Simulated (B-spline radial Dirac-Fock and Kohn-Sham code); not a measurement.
Es³⁺: non-radiative channels of the N2 vacancy

System: einsteinium as Es³⁺, [Rn] 5f10, inside a Watson sphere of charge -3 and radius 1.6 Å (a model of the Madelung potential; inside it an electron's potential energy is raised by 27.0 eV).

Model: independent-particle radiative and Coulomb Auger rates from relativistic LDA hole-state orbitals, with Dirac-Fock energies. Program: a radial B-spline solver. Kinetic energies are configuration averages from the vacuum level; the two-hole energies are estimated from single-hole states.

```
transition  kinetic energy (eV)  width (meV)  share (%)
   N2-N4N6                47.87          550        4.5
   N2-N3O3                51.02          358        2.9
   N2-N4N7                61.05         1790       14.7
   N2-N5N6                108.0          961        7.9
   N2-N5N7                127.6          268        2.2
   N2-N3O4                173.3          234        1.9
   N2-N4O1                183.8          740        6.1
   N2-N3O5                187.4          331        2.7
   N2-N5O1                247.1          114        0.9
   N2-N4O2                266.3          614        5.0
   N2-N5O2                329.0          501        4.1
   N2-N4O3                357.3          657        5.4
   N2-N4O4                480.8          346        2.8
   N2-N4O5                494.0          474        3.9
   N2-N6N7                528.7          204        1.7
   N2-N4P1                574.2          145        1.2
   N2-N4O7                630.7          169        1.4
   N2-N6O1                652.7          118        1.0
   N2-N6O2                735.0          427        3.5
   N2-N7O2                751.6          646        5.3
   N2-N6O4                949.3          136        1.1
   N2-N6O5                963.0          136        1.1
   N2-N7O4                965.9          302        2.5
   N2-O2O5               1171.4          113        0.9
```

Coster-Kronig rates are the weakest part of this model and often come out 1.5 to 2.5 times too large. Super-Coster-Kronig decay this fast strains the one-particle picture, and such widths tend to come out too large. The listed channels hold 85 % of the non-radiative rate. Summed by principal shells, of 12.2 eV in all: NNO 57.5 %, NNN 31.4 %, NNP 6.0 %, NOO 4.4 %, NOP 0.7 %.

Values without a named source are computed, but for edge energies of neutral atoms, which are taken from tables.
